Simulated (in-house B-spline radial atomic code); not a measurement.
Successive ionisation energies of fermium; each step leads to the configuration of the next row (after the last: [Ne] 3s2 3p3). NIST's values go from ground level to ground level; the uncertainty of those that are theory runs from under 0.1 % in few-electron ions to several per cent in heavy many-electron ones. Computed with an all-electron radial atomic-structure program (B-spline basis): non-relativistic Hartree-Fock, average of the configuration, point nuclei.

This level leaves out relativity, spin-orbit splitting included, which matters for heavy ions.

```
  ion      configuration  ionisation energy (eV)  tabulated value (eV)    tabulated kind  computed minus tabulated (eV)  highest orbital  largest mean radius (bohr)
Fm69+  [Ar] 3d10 4s2 4p1                  4878.9                  5510  tabulated theory                           -631               4p                     0.28865
Fm70+      [Ar] 3d10 4s2                  5077.2                  5760  tabulated theory                           -683               4s                     0.28782
Fm71+      [Ar] 3d10 4s1                  5161.6                  5860  tabulated theory                           -698               4s                     0.28681
Fm72+          [Ar] 3d10                  9228.9                  9200  tabulated theory                             29               3d                     0.15148
Fm73+           [Ar] 3d9                  9416.0                  9370  tabulated theory                             46               3d                     0.15093
Fm74+           [Ar] 3d8                  9604.6                  9570  tabulated theory                             35               3d                     0.15039
Fm75+           [Ar] 3d7                  9794.6                  9770  tabulated theory                             25               3d                     0.14985
Fm76+           [Ar] 3d6                  9986.2                  9970  tabulated theory                             16               3d                     0.14931
Fm77+           [Ar] 3d5                 10179.1                 10160  tabulated theory                             19               3d                     0.14877
Fm78+           [Ar] 3d4                 10373.6                 10660  tabulated theory                           -286               3d                     0.14824
Fm79+           [Ar] 3d3                 10569.5                 10860  tabulated theory                           -291               3d                     0.14771
Fm80+           [Ar] 3d2                 10766.9                 11080  tabulated theory                           -313               3d                     0.14718
Fm81+           [Ar] 3d1                 10965.7                 11280  tabulated theory                           -314               3d                     0.14666
Fm82+       [Ne] 3s2 3p6                 11486.5                 11850  tabulated theory                           -364               3p                     0.14614
Fm83+       [Ne] 3s2 3p5                 11655.6                 12020  tabulated theory                           -364               3p                     0.14576
Fm84+       [Ne] 3s2 3p4                 11825.5                 12220  tabulated theory                           -394               3p                     0.14537
```

Task: Where is the largest jump?

Result: From Fm71+ to Fm72+, by a factor of 1.79 (5161.6 to 9228.9 eV); the highest orbital goes from 4s to 3d.

Time and hardware: 17 timed runs behind this took 0.03 to 0.1 s of wall time each (median 0.05 s), on one thread (processor not recorded).
